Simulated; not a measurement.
Results of a calculation; reference values are marked as such.
Species: the fermium ion Fm4+. Configuration: [Hg] 5f10 6p5.75 7s0.25 (fractional occupations, a model configuration). Code: a radial shooting solver on a logarithmic mesh with Libxc functionals. Model: Dirac Kohn-Sham, PBE, spin-unpolarised, spherical densities, finite nucleus; open shells fill j = l - 1/2 first; Fermi nuclear charge, rms radius 5.89 fm (estimated from 0.836 A^(1/3) + 0.57 fm).

X-ray form factor f0, the Fourier transform of the density (f0(0) = 96):

| sin(theta)/lambda (1/angstrom) | f0 (electrons) |
|---|---|
| 0.05 | 95.170 |
| 0.1 | 92.819 |
| 0.15 | 89.298 |
| 0.2 | 85.047 |
| 0.25 | 80.476 |
| 0.3 | 75.902 |
| 0.4 | 67.483 |
| 0.5 | 60.452 |
| 0.6 | 54.693 |
| 0.8 | 45.839 |
| 1 | 39.271 |
| 1.25 | 32.997 |
| 1.5 | 27.972 |
| 2 | 20.402 |

The run behind this took 0.22 s of wall time on one thread (processor not recorded).
